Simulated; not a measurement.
An input meant for C₁₀ (charge 0, singlet).

```yaml
crystal:
  periodic: [false, false, false]
  atoms:
    - {symbol: C, position_ang: [1.852812, 1.145440, -0.056238]}
    - {symbol: C, position_ang: [-2.175974, 0.162710, 0.041408]}
    - {symbol: C, position_ang: [0.760281, 1.860045, -0.045187]}
    - {symbol: C, position_ang: [0.479754, -1.953657, 0.021556]}
    - {symbol: C, position_ang: [-1.711109, -1.057276, 0.051921]}
    - {symbol: C, position_ang: [-0.519521, 2.118058, -0.022718]}
    - {symbol: C, position_ang: [-1.537074, 1.300885, 0.011371]}
    - {symbol: C, position_ang: [1.666736, -1.410595, -0.011693]}
    - {symbol: C, position_ang: [-0.823931, -2.014922, 0.048397]}
    - {symbol: C, position_ang: [2.008015, -0.150688, -0.038816]}
basis:
  gaussian: {orbitals: def2-TZVPP}
magnetization: {spin_polarized: true, initial_magnetization: 1}
hamiltonian: {xc: {name: PBE}}
scf: {omitted_lower_state_checks: [starts]}
output: {forces: true}
```

```sh
$ dft run in.yaml --threads 4 --pin off --events-out ev --progress --plain --max-ram 8704MiB
```

It prints (some lines left out):

```
Error: a molecule whose nuclei and cores have a total charge of 60 cannot have a net charge of 0 together with 1 unpaired electrons
```

In this input the number of unpaired electrons doesn't fit the electron count. The input was rejected before any iteration.

Time and hardware: the run behind this (10 atoms in its input) lasted 0.05 s of wall time on 4 threads of Arm Neoverse V2. The host was shared with other jobs. The program was a development build.
